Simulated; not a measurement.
Relaxations of different proposals for one formula. CH3F. Multiplicity 1 throughout.

Level of theory: frozen-core CCSD(T)/def2-TZVP, restricted as run.

|  | start | first stationary point | final structure | point group | ΔE (kcal/mol) |
|---|---|---|---|---|---|
| A | trigonal monopyramidal, H at the apex | minimum | same bonds, tetrahedral | C3v | 0.0 |
| B | square pyramidal with the centre at the apex | minimum | same bonds, tetrahedral | C3v | 0.0 |
| C | square pyramidal with the centre at the apex | minimum | same bonds, tetrahedral | C3v | 0.0 |
| D | seesaw, trans F/H | minimum | same bonds, tetrahedral | C3v | 0.0 |
| E | tetrahedral | minimum | same bonds, tetrahedral | C3v | 0.0 |
| F | square planar, trans F/H, H/H | minimum | same bonds, tetrahedral | C3v | 0.0 |
| G | seesaw, trans H/H | minimum | same bonds, tetrahedral | C3v | 0.0 |
| H | square planar, trans F/H, H/H | minimum | same bonds, tetrahedral | C3v | 0.0 |
| I | trigonal monopyramidal, F at the apex | minimum | same bonds, tetrahedral | C3v | 0.0 |

ΔE is the electronic energy of the final structure above the lowest one found. Bonds are judged by distance (1.2 times the sum of covalent radii, 1.32 for bridging hydrogen, 1.5 where pieces are held stiffly; atoms across a flat four-ring of two O, N, S or halogen bridges, and doubly bridged s-block atoms, are not joined). These are local relaxations, not a global search.
F, H: The run left the plane of its flat start without a push: numerical noise or an electronic solution of lower symmetry broke it.
